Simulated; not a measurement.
Reactions of H₄NSb, SMILES `[NH2][SbH2]`.

Gas-phase electronic energies from the program, PBE0-D4/def2-TZVP geometries. CCSD(T)/CBS is the MP2 limit (def2-TZVPP, def2-QZVPP) plus CCSD(T) − MP2 in def2-TZVPP, frozen cores. This one scheme is used for every species. DFT in def2-TZVPP. Elements past krypton have def2 core potentials. For Br, I, Sb outer-core shells are correlated without core-valence functions, which leaves a few kJ/mol of doubt a bond. Scalar relativity is left out up to krypton. One conformer a species, not always the lowest.

```
                                                                  reaction  ωB97X-V (eV)
                     `[NH2][SbH2]` + `N=C(Br)I` → `[SbH2][I]` + `N=C(N)Br`         -1.55
                               `[NH2][SbH2]` + `C=N` → `C=[N][SbH2]` + NH₃         -0.02
                                       `[NH2][SbH2]` + H₂ → `[SbH3]` + NH₃         -0.48
`[NH2][SbH2]` + `O[SiH](Cl)[SiH2]F` → `[NH2][SbH][OH]` + `F[SiH2][SiH2]Cl`          0.76
```

(1) Give the CCSD(T)/CBS values in the same order. (Estimate.)

Largest T1 diagnostic: 0.015, for `C=[N][SbH2]`.

## Answers

(1) Computed: -1.43, -0.06, -0.45, 0.73 eV.

Wall times of runs on species here (2 to 9 atoms): PBE0-D4/def2-TZVPP single point (12 runs), 0.05 to 3.5 s each; PBE0-D4/def2-TZVP vibrational analysis (11 runs), 0.15 to 93 s each. They ran on 2 to 4 threads of various AMD EPYC, Arm Neoverse and Intel Xeon processors (where recorded). Some hosts were shared with other jobs. The program was a development build.
